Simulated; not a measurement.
Consider the ligand exchange at the In–O bond: `C[Si](C)(C)[O][In]([Cl])[Cl]` + CH₃SH → `C[S][In]([Cl])[Cl]` + `C[Si](C)(C)O`.

Program: an electronic-structure code. Geometries: PBE0-D4/def2-TZVP. ΔE: electronic, gas phase. CCSD(T)/CBS adds triple-zeta CCSD(T) − MP2 to the extrapolated MP2 energy (def2 sets, frozen cores). This one scheme is used for every species. Functionals use def2-TZVPP. def2 core potentials past Kr. For In outer-core shells are correlated without core-valence functions, which leaves a few kJ/mol of doubt a bond. Each species was taken in one conformer, which may not be the lowest.

Task: Is it downhill or uphill in electronic energy at CCSD(T)/CBS, and by how much? (Estimate.)

Result: Computed: Downhill: ΔE = -10.1 kcal/mol.

Task: What do these levels give: BLYP-D4, B97M-V, r2SCANh-D4, r2SCAN0-D4, PBE-QIDH, revPBE, BLYP, PBE0, LC-ωPBE, MP2/def2-SVP, HF/def2-TZVPP, MP2/def2-QZVPP? (Estimate.)

Result: the program gave: BLYP-D4 -11.2, B97M-V -11.0, r2SCANh-D4 -12.5, r2SCAN0-D4 -12.9, PBE-QIDH -12.4, revPBE -13.8, BLYP -12.5, PBE0 -14.0, LC-ωPBE -11.0, MP2/def2-SVP -7.0, HF/def2-TZVPP -11.2, MP2/def2-QZVPP -10.9 kcal/mol.

Largest T1 diagnostic among the species: 0.013.

Leaving LDA and LC-ωPBE aside and taking each functional with its dispersion term where it has one, the values, not all of them listed here, spread over 3.0 kcal/mol, from HSE06-D4 to ωB97X-V. At CCSD(T), def2-SVP lies +3.1 kcal/mol from the extrapolated value and def2-TZVPP +0.3 kcal/mol. The D4 term adds +1.1 kcal/mol with B3LYP and +0.8 kcal/mol with PBE0; it sums over pairs of atoms, weighted by their polarisabilities, and B3LYP, whose exchange is more repulsive, gets the larger term.

B3LYP here is the variant with VWN-RPA as its local correlation; programs differ in this.

Wall times of runs on species here (6 to 17 atoms): BLYP-D4/def2-TZVPP single point (4 runs), 0.3 to 9 s each on 2 to 4 threads, plus one NVIDIA H100 GPU for one of the runs; PBE0-D4/def2-TZVP vibrational analysis (3 runs), 7.5 s to 2.8 min each on 2 to 4 threads, plus one NVIDIA H100 GPU for one of the runs. They ran on various AMD EPYC, Arm Neoverse and Intel Xeon processors (where recorded). Some hosts and some GPUs were shared with other jobs. The program was a development build.
